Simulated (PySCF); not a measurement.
Predicted microwave data (PBE0-D3(BJ)/def2-SVP geometry optimisation, gas phase in PySCF 2.14.0) for one isomer of C3H6SSi:

| Item | Value |
| --- | --- |
| Rotational constants | A = 5394, B = 2924, C = 1967 MHz |
| Dipole components | \|μa\| = 0.63 D, \|μb\| = 1.78 D, \|μc\| = 0.02 D |
| Inertial defect | -9.63 u·Å² |
| κ | -0.44 |

**Question.** Which structure is it? (One computed conformer of each.)
A. `[CH:1]#[C:2][SiH2:3][S:4][CH3:5]` with C2–Si3–S4–C5 58°
B. `C=C1C[SiH2]S1`

**Answer.** B. It is C=C1C[SiH2]S1, an asymmetric top. The candidates at the same level (rigid rotor, commonest isotopes):

```csv
SMILES,A (MHz),B (MHz),C (MHz),μa (D),μb (D),μc (D),Δ (u·Å²),point group,rotor
C#C[SiH2]SC,5071,1933,1561,0.78,1.40,0.80,-37.27,C1,asymmetric top
C=C1C[SiH2]S1,5394,2924,1967,0.63,1.78,0.02,-9.63,near Cs,asymmetric top
```

`C#C[SiH2]SC` has B 34 % too low. No structure here is proved a minimum.

Run times: of two timed runs behind this (PBE0-D3(BJ)/def2-SVP geometry optimisation; inputs of 11 atoms), the shorter took 26 s of wall time and the longer 28 s, on one thread of Arm Neoverse V1 (where recorded). Some hosts were shared with other jobs.
